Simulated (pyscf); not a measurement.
`[Ga][AsH2]` [singlet] → `[GaH]=[AsH]`, a hydrogen shift (singlet surface; As–H broken, Ga–H formed). Single points on ωB97X-D3(BJ)/def2-SVP structures (PySCF, gas phase). MP2 and CC: frozen core, UHF for open shells. ΔMP2 is the change of the MP2 total energy from the triple- to the quadruple-zeta basis. Energies in kJ/mol from the reactant's lowest minimum found.

Small-basis levels: PySCF, no dispersion term, spherical d functions. AM1 to PM7: differences of heats of formation from MOPAC. 

```csv
level,barrier,reaction energy
HF/STO-3G,145.1,-125.8
B3LYP/3-21G,153.7,+22.6
B3LYP/6-31G*+LANL2DZ,?,+43.4
M06-2X/6-31G*+LANL2DZ,?,+44.3
B3LYP/def2-SVP,177.1,+50.5
AM1,107.1,+141.2
PM6,220.0,+28.2
CCSD(T)/def2-TZVPP + ΔMP2(QZVPP),?,+36.7
```

Problem. Complete the blanks.

Solution. 
- B3LYP/6-31G*+LANL2DZ, barrier: 168.1
- M06-2X/6-31G*+LANL2DZ, barrier: 183.5
- CCSD(T)/def2-TZVPP + ΔMP2(QZVPP), barrier: 166.1

Against the last row the barrier runs from -59.0 (AM1) to +53.9 kJ/mol (PM6). At AM1 this geometry lies under one side, so the entry may be no barrier of that level: it is a single point on another level's saddle. CCSD(T)/def2-TZVPP + ΔMP2(QZVPP) has limits of its own. This is the saddle that the search found; another between the same sides may lie lower. A restricted solution here is unstable towards spin polarisation, so biradical character is likely and single-reference numbers are less safe. The CCSD(T) − MP2 part came from the unnamed code, without density fitting, on the same reference. The frozen core leaves the outer d or s,p core shells of the metals and heavy elements correlated in the MP2 and CC values, and def2-TZVPP describes them poorly, which can shift differences by a few kcal/mol. In the def2 sets elements up to Kr have no core potential.
